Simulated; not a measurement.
Relaxation of a periodic cell of 21 atoms, SiH2C18 (surface graphene monolayer, adsorbate SiH2), to a largest force component of 0.03 eV/Å in at most 60 steps.

Computed with DFT PBE, scalar-relativistic, plane waves, PAW. Settings: PAW set soft_1, cutoff 420 eV, k mesh 2x2x1, fermi-dirac smearing 0.05 eV, no spin polarisation.

```xyz
21
Lattice="7.3980 0.0000 0.0000 -3.6990 6.4069 0.0000 0.0000 0.0000 12.0000" Properties=species:S:1:pos:R:3
C 0.000 0.000 1.000
C 1.233 0.712 1.000
C -1.233 2.136 1.000
C 0.000 2.847 1.000
C -2.466 4.271 1.000
C -1.233 4.983 1.000
C 2.466 0.000 1.000
C 3.699 0.712 1.000
C 1.233 2.136 1.000
C 2.466 2.847 1.000
C 0.000 4.271 1.000
C 1.233 4.983 1.000
C 4.932 0.000 1.000
C 6.165 0.712 1.000
C 3.699 2.136 1.000
C 4.932 2.847 1.000
C 2.466 4.271 1.000
C 3.699 4.983 1.000
Si 4.110 6.170 2.850
H 3.825 7.343 3.756
H 4.395 4.996 3.756
```

Task: Where does it end, and by what steps?

Result: The run converged. The force dipped under the threshold on the way, but the program's further checks kept it going. Limits of this set-up: coarse k mesh, slab without dipole correction. After 16 steps the energy has fallen by 1.426 eV; Si19 moved furthest, 1.35 Å. Parted: C1–Si19.

```json
{"step": "0", "energy less start (eV)": "0.0000", "largest force component (eV/Å)": "2.505", "accepted": "yes"}
{"step": "1", "energy less start (eV)": "-0.3703", "largest force component (eV/Å)": "1.239", "accepted": "yes"}
{"step": "2", "energy less start (eV)": "-0.6321", "largest force component (eV/Å)": "1.003", "accepted": "yes"}
{"step": "3", "energy less start (eV)": "-0.8674", "largest force component (eV/Å)": "0.897", "accepted": "yes"}
{"step": "4", "energy less start (eV)": "-0.9999", "largest force component (eV/Å)": "0.772", "accepted": "yes"}
{"step": "5", "energy less start (eV)": "-0.9778", "largest force component (eV/Å)": "1.585", "accepted": "no"}
{"step": "6", "energy less start (eV)": "-1.0742", "largest force component (eV/Å)": "0.196", "accepted": "yes"}
{"step": "7", "energy less start (eV)": "-1.1037", "largest force component (eV/Å)": "0.391", "accepted": "yes"}
{"step": "8", "energy less start (eV)": "-1.1753", "largest force component (eV/Å)": "0.546", "accepted": "yes"}
{"step": "9", "energy less start (eV)": "-1.2535", "largest force component (eV/Å)": "0.935", "accepted": "yes"}
{"step": "10", "energy less start (eV)": "-1.3082", "largest force component (eV/Å)": "0.777", "accepted": "yes"}
{"step": "11", "energy less start (eV)": "-1.3808", "largest force component (eV/Å)": "0.368", "accepted": "yes"}
{"step": "12", "energy less start (eV)": "-1.4168", "largest force component (eV/Å)": "0.258", "accepted": "yes"}
{"step": "13", "energy less start (eV)": "-1.4094", "largest force component (eV/Å)": "0.410", "accepted": "no"}
{"step": "14", "energy less start (eV)": "-1.4247", "largest force component (eV/Å)": "0.037", "accepted": "yes"}
{"step": "15", "energy less start (eV)": "-1.4254", "largest force component (eV/Å)": "0.027", "accepted": "yes"}
{"step": "16", "energy less start (eV)": "-1.4258", "largest force component (eV/Å)": "0.013", "accepted": "yes"}
```

```xyz
21
Lattice="7.3980 0.0000 0.0000 -3.6990 6.4069 0.0000 0.0000 0.0000 12.0000" Properties=species:S:1:pos:R:3
C -0.037 -0.084 1.057
C 1.197 0.629 1.127
C -1.272 2.048 0.953
C -0.030 2.766 0.963
C -2.507 4.189 0.951
C -1.266 4.906 0.962
C 2.441 -0.095 1.012
C 3.671 0.627 0.968
C 1.192 2.069 1.012
C 2.431 2.773 0.966
C -0.027 4.193 0.945
C 1.196 4.899 0.959
C 4.894 -0.081 0.958
C 6.126 0.637 0.980
C 3.667 2.055 0.958
C 4.892 2.763 0.938
C 2.430 4.186 0.956
C 3.669 4.894 0.979
Si 4.893 7.036 3.522
H 3.416 7.415 3.600
H 4.646 5.530 3.594
```

Whether the end is a true minimum wasn't checked by a vibrational analysis.

The run took 59 s on 1 thread of Intel(R) Xeon(R) 6975P-C (Granite Rapids), with other jobs on the host, peak memory 0.71 GiB.
